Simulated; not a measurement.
Harmonic frequencies (cm⁻¹) at PBE0-D4/def2-TZVP from the program: 65, 73, 91, 121, 141, 151, 302, 349, 383, 416, 477, 564, 612, 639, 697, 743, 774, 806, 886, 1273, 1451, 1456, 1894, 1910, 1930, 1944, 2150, 3053, 3139, 3139.

**Question.** Which molecule is it?
A. `[CH3][AlH][SiH2][GaH2]`
B. `C[SiH]([AlH2])[GaH2]`
C. `C[SiH2][AlH][GaH2]`
D. `[SiH3][CH2][AlH][GaH2]`

**Answer.** B.

Wall-clock times of runs on species here: PBE0-D4/def2-TZVP vibrational analysis (4 runs), 2 to 3.1 min each. They ran on 4 threads of various AMD EPYC, Arm Neoverse and Intel Xeon processors. Shared hosts; development build.
